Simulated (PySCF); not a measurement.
I₂, charge +3, doublet, geometry from GFN2-xTB of the parent state (a state made from the parent by changing its charge; the spin is typed, not shown lowest) (all electrons, no relativity).

Here is a job for PySCF.
```python
from pyscf import gto, scf, dft

mol = gto.Mole()
mol.atom = '''
    I    -0.000000   -0.000000   -1.311008
    I     0.000000    0.000000    1.311008
'''
mol.basis = '6-311g**'
mol.charge = 3
mol.spin = 1
mol.verbose = 4
mol.build()

mf = dft.UKS(mol)
mf.xc = 'r2scan'
mf.kernel()
```

What does this run give for the nuclear repulsion energy, <S^2>?


| Item | Result |
|---|---|
| nuclear repulsion energy | 566.9145 Eh |
| <S^2> | 0.752 |

These values belong to the state on which the SCF converged, which isn't shown to be the lowest.
